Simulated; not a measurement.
Total energies of RhCl tetraazaporphyrin (C16H8ClN8Rh) from the program at B97M-V/def2-TZVP, gas phase (1 Eh = 27.2114 eV = 2625.5 kJ/mol). The reference geometry is relaxed at PBE-D4/def2-SVP.

```
                 state                    geometry  energy (Eh)
      charge 0 singlet                   reference  -1623.69738
      charge 1 doublet                   reference  -1623.42052
     charge -1 doublet                   reference  -1623.78061
      charge 0 triplet  relaxed at PBE-D4/def2-SVP  -1623.66379
 free C atom (triplet)                           –    -37.85881
 free N atom (quartet)                           –    -54.59822
 free H atom (doublet)                           –     -0.50030
free Rh atom (quartet)                           –   -110.48627
free Cl atom (doublet)                           –   -460.02595
```

In the def2 sets Rh takes a core potential; there is no spin–orbit coupling. Single mean-field runs in def2-TZVP are fitted with def2-universal-jkfit.

Q: Work out the vertical ionisation energy to the doublet.

A: E(charge 1 doublet) − E(charge 0 singlet) = -1623.42052 − (-1623.69738) = 0.27686 Eh = 7.53 eV. For comparison, −ε of the highest occupied level is 5.84 eV at this level, 1.69 eV less.

Q: Work out the vertical electron affinity, to the doublet.

A: E(charge 0 singlet) − E(charge -1 doublet) = -1623.69738 − (-1623.78061) = 0.08323 Eh = 2.26 eV. The basis lacks diffuse functions, which makes affinities too small.

Q: Give the fundamental gap IE − EA, the Mulliken electronegativity (IE + EA)/2 and the hardness (IE − EA)/2.

A: From the values in Eh: IE − EA = 0.27686 − 0.08323 = 0.19363 Eh = 5.27 eV; (IE + EA)/2 = 4.90 eV; (IE − EA)/2 = 2.63 eV. The HOMO–LUMO gap of the same run is 1.68 eV, 3.59 eV smaller than the fundamental gap.

Q: Which of the charge 0 states is lowest, and how far above it are the others?

A: The singlet. triplet: -1623.66379 − (-1623.69738) = 0.03359 Eh = 88.2 kJ/mol. A quintet, which d6 allows, wasn't run and may lie lower.

Q: What is the binding energy per atom against free atoms?

A: Atoms: 16 × (-37.85881) + 8 × (-54.59822) + 8 × (-0.50030) + 1 × (-110.48627) + 1 × (-460.02595) = -1617.04134 Eh. Binding: -1617.04134 − (-1623.69738) = 6.65604 Eh = 181.12 eV, or 5.33 eV for each of 34 atoms (no zero-point energy, no counterpoise term).

The restricted singlet is unstable towards broken spin symmetry in Hartree–Fock (as tested in another run); at B97M-V/def2-TZVP this wasn't settled. At B97M-V/def2-TZVP the gap within one spin of the charge -1 doublet nearly closes, so an electron or hole may be smeared out by delocalisation error.

Cost: 4 timed runs behind this (B97M-V/def2-TZVP single point; inputs of 34 atoms) took 18 to 85 s of wall time each, on one NVIDIA H100 GPU, with 2 threads of AMD EPYC 7R13. Launch command: `dft run in.yaml --threads 2 --pin off --events-out ev --progress --plain --max-ram 32768MiB --backend cuda --devices 0, --max-vram 18GiB`. The hosts and some GPUs were shared, so the times are rough. The program was a development build.
